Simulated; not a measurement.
Reactions of C$_{2}$H$_{6}$AlFS, SMILES `[CH3][AlH][S]CF`.

Computed with an electronic-structure code on PBE0-D4/def2-TZVP structures; ΔE is electronic, products minus reactants. CCSD(T)/CBS adds triple-zeta CCSD(T) − MP2 to the extrapolated MP2 energy (def2 sets, frozen cores). This one scheme is used for every species, atoms too. Functionals use def2-TZVPP. Open shells (•) are unrestricted, without spin–orbit coupling. Spin–orbit coupling would lower the free atoms: a little for Al, C, F, S. For Br, Ga outer-core shells are correlated without core-valence functions, so the limit isn't a true one: a few kJ/mol of doubt a bond, and 10 to 20 or more in all where bonds break to atoms. Scalar relativity is left out up to krypton. Each species was taken in one conformer, which may not be the lowest. Close contacts that the SMILES don't draw, and that count in the energies: Br···B 2.32 Å in `BCBr`; Al···F 2.00 Å in `FC[S][AlH2]`; Al···F 1.96 Å in `FC[S][AlH][F]`; S···Al 2.56 Å in `[CH3][AlH][O]CS`.

| reaction | CCSD(T)/CBS(def2) (kJ/mol) |
| --- | --- |
| `[CH3][AlH][S]CF` → Al• + 2 C• + F• + 6 H• + S• | 3831 |
| `[CH3][AlH][S]CF` + `BCBr` → `[CH3][AlH][Br]` + `BCSCF` | ? |
| `[CH3][AlH][S]CF` + `N=C=O` → `[CH3][AlH][N]=C=O` + `FCS` | -37 |
| `[CH3][AlH][S]CF` + `CSC=O` → `CCSC=O` + `FC[S][AlH2]` | ? |
| `[CH3][AlH][S]CF` + H–F → `FC[S][AlH][F]` + CH₄ | -207 |
| `[CH3][AlH][S]CF` + `[SiH3]OCS` → `[CH3][AlH][O]CS` + `FCS[SiH3]` | -14 |
| `[CH3][AlH][S]CF` + `C#C[SiH2]O` → `C#C[SiH](O)[AlH][CH3]` + `FCS` | ? |
| `[CH3][AlH][S]CF` → `FC[S][AlH2]` + `[CH2]` (triplet) | 473 |
| `[CH3][AlH][S]CF` + `[CH3][GaH][NH2]` → `[CH3][GaH][NH]CF` + `[CH3][AlH][SH]` | -19 |
| `[CH3][AlH][S]CF` + `C#CO` → `C#C[O][AlH][CH3]` + `FCS` | -46 |

Question: Fill in the missing values. (Best estimate.)

Answer: the program gave: `[CH3][AlH][S]CF` + `BCBr` → `[CH3][AlH][Br]` + `BCSCF`: -54.9 kJ/mol; `[CH3][AlH][S]CF` + `CSC=O` → `CCSC=O` + `FC[S][AlH2]`: +32.5 kJ/mol; `[CH3][AlH][S]CF` + `C#C[SiH2]O` → `C#C[SiH](O)[AlH][CH3]` + `FCS`: +125.8 kJ/mol.

Largest T1 diagnostic: 0.018, for Al•.

Wall times of runs on species here (2 to 13 atoms): PBE0-D4/def2-TZVPP single point (24 runs), 0.15 to 7.5 s each on 2 to 4 threads; PBE0-D4/def2-TZVP relaxation (24 runs), 0.76 s to 3.6 min each on 2 to 4 threads; CCSD(T)/def2-TZVPP single point (24 runs), 0.25 s to 16 min each on 2 to 4 threads, plus one NVIDIA H100 GPU for one of the runs; PBE0-D4/def2-TZVP vibrational analysis (20 runs), 1.2 s to 3.7 min each on 2 to 4 threads. They ran on various AMD EPYC, Arm Neoverse and Intel Xeon processors (where recorded). Some hosts and some GPUs were shared with other jobs. The program was a development build.
